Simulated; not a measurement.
All-electron atom: Po LXI in [Ar] 3d6.

Calculated with a radial shooting solver on a logarithmic mesh with Libxc functionals: Dirac Kohn-Sham, BLYP, spin-unpolarised, spherical densities, finite nucleus; open shells fill j = l - 1/2 first; Fermi nuclear charge, rms radius 5.5628 fm.

Energy parts (hartree):
| part | energy |
|---|---|
| total | -18815.1345 |
| kinetic | 22570.0056 |
| electron-nucleus | -43735.9975 |
| Hartree | 2606.1173 |
| exchange-correlation | -255.2599 |

Orbitals (lengths in bohr, moments of r in powers of bohr; <r^-3> diverges for s and p1/2):
orbital  occ.  eigenvalue (hartree)      <r^2>  <r^-3>       <r^4>  small-component weight
1s1/2       2             -3569.869  0.0003356       -   3.136e-07                1.03e-01
2s1/2       2             -763.5912   0.004972       -  0.00004348                2.41e-02
2p1/2       2             -741.0850   0.003480       -  0.00002539                2.42e-02
2p3/2       4             -649.9745   0.004631   25750  0.00004183                2.12e-02
3s1/2       2             -283.4921    0.03009       -    0.001348                8.80e-03
3p1/2       2             -274.0603    0.02699       -    0.001135                8.73e-03
3p3/2       4             -251.6168    0.03219    6795    0.001586                7.92e-03
3d3/2       4             -237.4022    0.02386    1211   0.0009649                7.73e-03
3d5/2       2             -232.4764    0.02523   980.2    0.001065                7.52e-03

The highest occupied level is 3d5/2 at -6326.0 eV. For comparison, the ionisation energy in NIST's Atomic Spectra Database is 6405 eV (theoretical). In exact Kohn-Sham theory the highest level is minus the ionisation energy; the functional's error, spin-orbit coupling or QED terms that a run lacks, the filling of open shells and the uncertainty of a tabulated value can all part the two. The electron density at the nucleus is 3.197e+06 e/bohr^3.

Beside tabulated values, note that spin-unpolarised runs miss the spin-polarisation part of the exchange energy of open shells.

Timing: the run behind this took 0.06 s of wall time on one thread (processor not recorded).
